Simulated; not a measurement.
Species: Cs I. Configuration: [Kr] 4d10 5s1 5p6 6s2 (not the ground configuration). Calculated with a radial shooting solver on a logarithmic mesh with Libxc functionals: Dirac Kohn-Sham, RPBE, spin-unpolarised, spherical densities, finite nucleus; Fermi nuclear charge, rms radius 4.8041 fm.

Spin-orbit splittings of the eigenvalues, e(l+1/2) - e(l-1/2), with zeta = 2 splitting/(2l+1) and mean radii in bohr:

| shell | occ. | splitting (eV) | zeta (eV) | <r> j=l-1/2 | <r> j=l+1/2 |
|---|---|---|---|---|---|
| 2p | 6 | 352.2 | 234.8 | 0.09403 | 0.09992 |
| 3p | 6 | 67.52 | 45.01 | 0.2887 | 0.3004 |
| 3d | 10 | 14.33 | 5.733 | 0.2713 | 0.2750 |
| 4p | 6 | 13.76 | 9.175 | 0.7203 | 0.7476 |
| 4d | 10 | 2.291 | 0.9164 | 0.8286 | 0.8388 |
| 5p | 6 | 1.793 | 1.196 | 1.945 | 2.029 |
| 5d | 0 | 0.1081 | 0.04326 | 3.639 | 3.723 |
| 6p | 0 | 0.1201 | 0.08004 | 6.496 | 6.760 |

The calculation behind this took 0.15 s of wall time on one thread of Arm Neoverse V2. The host was shared with other jobs, which can slow a run.
